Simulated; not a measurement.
A set of 12 reactions (hydrogenolysis), with CCSD(T)/CBS values in kJ/mol:

```
                                                          reaction      ΔE
                             `CN[SiH2]OC` + H₂ → CH₄ + `CO[SiH2]N`  -108.7
                          `CN[SiH](F)OC` + H₂ → `CN[SiH2]OC` + H–F   141.5
                                         `BNCS` + H₂ → `BNC` + H₂S   -67.4
                            `N[SiH](F)Cl` + H₂ → `F[SiH2]Cl` + NH₃    54.7
                                 `CS[Si]S` + H₂ → `[SiH]S` + CH₃SH    85.6
              `C[N](C)[In]([F])[SH]` + H₂ → `[F][InH][SH]` + `CNC`   -11.6
                              `ClC1CCCCC1` + H₂ → `C1CCCCC1` + HCl   -36.9
                            `B[SiH](F)Cl` + H₂ → `F[SiH2]Cl` + BH₃   -37.3
                  `[NH2][GaH][CH2]Cl` + H₂ → `[NH2][GaH2]` + `CCl`   -30.8
`[F][In-]1([Cl])[O]C=CC=[O+]1` + H₂ → `[F][InH][Cl]` + `O=C/C=C\O`   112.8
                               `C/C=C(\N)F` + H₂ → `C/C=C/N` + H–F   -84.7
                               `C=CCCCCCC` + H₂ → `CCCCCC` + `C=C`   -46.5
```

Gas-phase electronic energies from the program, PBE0-D4/def2-TZVP geometries. CCSD(T)/CBS is the MP2 limit (def2-TZVPP, def2-QZVPP) plus CCSD(T) − MP2 in def2-TZVPP, frozen cores. Small cases extrapolate CCSD(T) itself. Double bonds are as drawn, so ΔE can hold a change between cis and trans. DFT in def2-TZVPP. B3LYP here is the variant with VWN-RPA as its local correlation; programs differ in this. def2 core potentials past Kr. For Ga, In outer-core shells are correlated without core-valence functions, which leaves a few kJ/mol of doubt a bond. Scalar relativity is left out up to krypton. One conformer a species, not always the lowest.

Question: Give the mean, mean absolute and largest difference (level minus CCSD(T)/CBS, kJ/mol) for: PBE-D4, r2SCAN-D4, ωB97X-V, ωB97M-V, PBE, r2SCAN, PBE0, B3LYP, CCSD(T)/def2-TZVPP, HF/def2-QZVPP, MP2/def2-QZVPP, SCS-MP2/def2-QZVPP, HF/CBS(def2), CCSD/CBS(def2). (Estimate.)

Answer: Computed: 
```csv
level,mean,mean absolute,largest
PBE-D4,0.6,10.0,-33.0
r2SCAN-D4,2.1,7.5,21.2
ωB97X-V,-2.5,6.0,17.0
ωB97M-V,-2.5,6.0,-17.5
PBE,-5.3,10.1,-42.9
r2SCAN,0.5,7.5,20.8
PBE0,-8.2,10.5,-34.7
B3LYP,-10.6,12.9,-32.5
CCSD(T)/def2-TZVPP,-2.9,3.7,-8.5
HF/def2-QZVPP,-18.9,20.6,-42.0
MP2/def2-QZVPP,3.8,4.7,10.4
SCS-MP2/def2-QZVPP,-0.8,1.7,-8.2
HF/CBS(def2),-18.9,20.6,-42.0
CCSD/CBS(def2),-4.7,4.7,-10.6
```

The largest T1 diagnostic in the set is 0.018, for `O=C/C=C\O` (customary mark 0.02).

CCSD(T)/CBS is a level of theory with its own doubt, and the functionals carry their triple-zeta basis error, so these figures describe this set and don't rank the functionals.

Wall-clock times of runs on species here (2 to 24 atoms): PBE-D4/def2-TZVPP single point (34 runs), 0.1 to 16 s each on 2 to 4 threads, plus one NVIDIA H100 GPU for 8 of the runs; B97M-V/def2-TZVPP single point (28 runs), 0.15 to 13 s each on 2 to 4 threads, plus one NVIDIA H100 GPU for 4 of the runs; CCSD(T)/def2-QZVPP single point (16 runs), 0.15 to 34 s each on 2 to 4 threads, plus one NVIDIA H100 GPU for 5 of the runs; PBE0-D4/def2-TZVP vibrational analysis (26 runs), 0.15 s to 2.9 min each on 2 to 4 threads, plus one NVIDIA H100 GPU for 2 of the runs. They ran on various AMD EPYC, Arm Neoverse and Intel Xeon processors (where recorded). Some hosts and some GPUs were shared with other jobs. The program was a development build.
